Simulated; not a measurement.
Ideal-gas functions of `C[Te]BF` at 500 K and 1 bar, from a frequency run at PBE0-D4/def2-TZVP.

Molar mass 173.45 g/mol, point group Cs (symmetry number 1), electronic degeneracy 1, moments of inertia 58.876, 216.967, 272.628 u Å². Harmonic wavenumbers (cm⁻¹, unscaled): 75, 142, 176, 290, 543, 599, 765, 854, 862, 1073, 1260, 1297, 1453, 1465, 2603, 3084, 3190, 3194.

Use S(trans) = R[1.5 ln M + 2.5 ln T − 1.1517]; rotational temperatures θ = 24.2544 K / I; S(rot) = R[ln(√π/σ · √(T³/θAθBθC)) + 1.5]; for each mode x = 1.438777 ν̃/T, S = R[x/(eˣ − 1) − ln(1 − e⁻ˣ)] and H = RT x/(eˣ − 1); 1 cm⁻¹ = 0.0119627 kJ/mol; R = 8.31446 J/(mol·K).

Task: By hand: the entropy, in J/(mol·K).

Result: Translation 183.9. Rotation: θ = 0.412, 0.1118, 0.089 K, giving 117.6. Vibration, mode by mode: 21.08, 15.81, 14.06, 10.06, 5.40, 4.75, 3.25, 2.66, 2.61, 1.62, 1.05, 0.96, 0.67, 0.65, 0.04, 0.01, 0.01, 0.01, in all 84.7. Electronic 0.0. Sum 386.2 J/(mol·K).

Task: By hand: H − E and G − E in kJ/mol, counted from the electronic energy.

Result: Zero-point energy ½ × 22925 × 0.0119627 = 137.1; thermal vibration 21.2; translation, rotation and pV give 4 RT = 16.6. H − E = 174.9 kJ/mol, and G − E = 174.9 − 500 × 386.2/1000 = -18.2 kJ/mol.

Vibration gives 22 % of the entropy, 36.9 J/(mol·K) of it from the modes under 150 cm⁻¹: soft modes count most, and the harmonic formula is weakest for them. The sum counts one conformer and one mirror image; others add a mixing term.

Wall-clock times of runs on this molecule (8 atoms): PBE0-D4/def2-TZVP relaxation, 27 s; PBE0-D4/def2-TZVP vibrational analysis, 1.9 min. They ran on 2 threads of Arm Neoverse V2. The hosts were shared, so the times are rough. The program was a development build.
